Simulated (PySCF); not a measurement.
Which proton of `C#CCP(N)C1CC1` (C6H10NP) is most acidic?

System: `C#CCP(N)C1CC1` (C6H10NP). Numbering: `[CH:1]#[C:2][CH2:3][P:4]([NH2:5])[CH:6]1[CH2:7][CH2:8]1`

Computed at M06-2X/ma-def2-SVP // GFN2-xTB with PySCF (density fitting, grid level 3). Zero-point and thermal terms (298.15 K, 1 bar) come from unscaled GFN2-xTB harmonic frequencies, with soft modes damped to free rotors in the entropy.

| site | product | ΔH(acid) / eV | ΔG(acid) / eV | gas share | above best in chloroform / eV | above best in 1,4-dioxane / eV |
| --- | --- | --- | --- | --- | --- | --- |
| C3 (propargylic carbon) | `C#C[CH-]P(N)C1CC1` | 15.87 | 15.50 | 79 % | 0.030 | 0.000 |
| N5 (amine nitrogen) | `C#CCP([NH-])C1CC1` | 15.87 | 15.53 | 21 % | 0.002 | 0.000 |
| C1 (alkyne carbon) | `[C-]#CCP(N)C1CC1` | 15.91 | 15.63 | 0.5 % | 0.000 | 0.024 |
| C6 (methine carbon) | `C#CCP(N)[C-]1CC1` | 16.76 | 16.41 | < 0.1 % | 0.911 | 0.896 |
| C7 (methylene carbon) | `C#CCP(N)C1[CH-]C1` | 17.08 | 16.75 | < 0.1 % | 1.180 | 1.194 |

ΔH and ΔG refer to AH → A⁻ + H⁺ in the gas phase. Shares are Boltzmann weights among the listed products; an error of 10 kJ/mol changes a ratio about 56-fold. Sites whose products fell apart, merged with another or lost in a GFN2-xTB screen aren't listed. Values in solvent are IEF-PCM free energies relative to the most favourable product.

C3 (propargylic carbon) comes out 0.03 eV ahead of N5 in free energy (-0.016 eV in electronic energy). That lies inside the method's error, so the order is undecided and the shares mean little.

In chloroform the product from C1 is solvated 1.82 eV more strongly than the parent (electrostatics only); C1 comes first there, though a continuum can't settle small differences.

In 1,4-dioxane the product from C3 is solvated 1.13 eV more strongly than the parent (electrostatics only).

Note: ma-def2-SVP is a small basis, whose errors can reach tens of kJ/mol; the order of C3 and N5, of N5 and C1 is undecided: the gaps lie inside the method's error (some 20 kJ/mol, one structure a species).

Run with `OMP_NUM_THREADS=1 python redox_run.py task.json out` on 1 thread of Intel Xeon Platinum 8259CL @ 2.50GHz, a shared host. Structures, frequencies and single points: 14 min of wall time.
